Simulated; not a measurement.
Consider the hydrogenolysis of a Ge–C bond: `N[CH2][GeH]([OH])[F]` + H₂ → `[OH][GeH2][F]` + CH₃NH₂.

Computed with an electronic-structure code on PBE0-D4/def2-TZVP structures; ΔE is electronic, products minus reactants. CCSD(T)/CBS adds triple-zeta CCSD(T) − MP2 to the extrapolated MP2 energy (def2 sets, frozen cores). This one scheme is used for every species. Functionals use def2-TZVPP. B3LYP here is the variant with VWN-RPA as its local correlation; programs differ in this. For Ge outer-core shells are correlated without core-valence functions, which leaves a few kJ/mol of doubt a bond. Scalar relativity is left out up to krypton. One conformer a species, not always the lowest.

**Question.** Is it downhill or uphill in electronic energy at CCSD(T)/CBS, and by how much? (An estimate is asked.)

**Answer.** The program gave: Downhill: ΔE = -6.5 kcal/mol.

**Question.** What do these levels give: ωB97M-V, PBE, r2SCAN, PBE0, B3LYP, HF/def2-TZVPP, CCSD/def2-TZVPP, CCSD(T)/def2-TZVPP, SCS-MP2/def2-QZVPP, HF/CBS(def2), MP2/CBS(def2), CCSD/CBS(def2)? (Estimate.)

**Answer.** The calculation gave: ωB97M-V -7.3, PBE -8.1, r2SCAN -7.4, PBE0 -8.9, B3LYP -10.1, HF/def2-TZVPP -13.7, CCSD/def2-TZVPP -8.3, CCSD(T)/def2-TZVPP -7.1, SCS-MP2/def2-QZVPP -7.4, HF/CBS(def2) -14.1, MP2/CBS(def2) -5.4, CCSD/CBS(def2) -7.7 kcal/mol.

Largest T1 diagnostic among the species: 0.012.

In def2-TZVPP, CCSD(T) changes the Hartree–Fock value by +6.6 kcal/mol (the triples alone add +1.1 kcal/mol) and MP2 changes it by +7.7 kcal/mol. From PBE to PBE0 (25 % exact exchange), in def2-TZVPP and without D4, ΔE moves by −0.9 kcal/mol. The D4 term adds +2.5 kcal/mol with B3LYP and +1.4 kcal/mol with PBE0; it sums over pairs of atoms, weighted by their polarisabilities, and B3LYP, whose exchange is more repulsive, gets the larger term.

Wall-clock times of runs on species here (2 to 11 atoms): PBE0-D4/def2-TZVPP single point (4 runs), 0.05 to 3.4 s each on 2 to 4 threads; B97M-V/def2-TZVPP single point (3 runs), 0.15 to 3.7 s each on 2 threads; PBE0-D4/def2-TZVP relaxation (4 runs), 0.15 to 45 s each on 2 to 4 threads; PBE0-D4/def2-TZVP vibrational analysis (3 runs), 0.15 to 44 s each on 2 threads. They ran on AMD EPYC 7R13 or Arm Neoverse V1 (where recorded). Some hosts were shared, so the times are rough. The program was a development build.
